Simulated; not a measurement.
`O[SiH2]C[SiH](O)F` and `O[SiH2]C[Si](O)(F)F` differ in one atom or group.

PBE0-D4/def2-TZVP geometries, multiplicity 1. Each molecule was computed in one conformer, which needn't be the lowest.

```json
{"property": "HOMO–LUMO gap (B3LYP/def2-TZVPP) / eV", "`O[SiH2]C[SiH](O)F`": "8.00"}
{"property": "HOMO–LUMO gap (ωB97M-V/def2-TZVPP) / eV", "`O[SiH2]C[SiH](O)F`": "12.26"}
{"property": "LUMO energy (PBE0/def2-TZVPP) / eV", "`O[SiH2]C[SiH](O)F`": "-0.12"}
{"property": "HOMO–LUMO gap (PBE/def2-TZVPP) / eV", "`O[SiH2]C[SiH](O)F`": "6.25"}
{"property": "size of the dipole moment (B3LYP/def2-TZVPP) / D", "`O[SiH2]C[SiH](O)F`": "3.15"}
{"property": "HOMO energy (B3LYP/def2-TZVPP) / eV", "`O[SiH2]C[SiH](O)F`": "-8.40"}
```

(1) Give the same properties after the change, and the shifts. (Estimate.)

Answers

(1) Computed: 
```
                                        property  `O[SiH2]C[Si](O)(F)F`  shift
           HOMO–LUMO gap (B3LYP/def2-TZVPP) / eV                   8.26   0.26
         HOMO–LUMO gap (ωB97M-V/def2-TZVPP) / eV                  12.64   0.38
              LUMO energy (PBE0/def2-TZVPP) / eV                   0.23   0.35
             HOMO–LUMO gap (PBE/def2-TZVPP) / eV                   6.44   0.19
size of the dipole moment (B3LYP/def2-TZVPP) / D                   1.18  -1.97
             HOMO energy (B3LYP/def2-TZVPP) / eV                  -8.40   0.00
```

Dipoles are sizes alone; their direction can turn.

B3LYP here is the variant with VWN-RPA as its local correlation; programs differ in this.

Positive LUMOs are unbound, so they and the gaps depend on the basis.

Wall-clock times of runs on species here (13 atoms): PBE0-D4/def2-TZVPP single point (2 runs), 4.8 to 6.5 s each; wB97M-V/def2-TZVPP single point (2 runs), 6 to 10 s each; PBE0-D4/def2-TZVP relaxation (2 runs), 35 to 39 s each. They ran on one NVIDIA H100 GPU, with 2 threads of AMD EPYC 7R13. The hosts and some GPUs were shared with other jobs. The program was a development build.
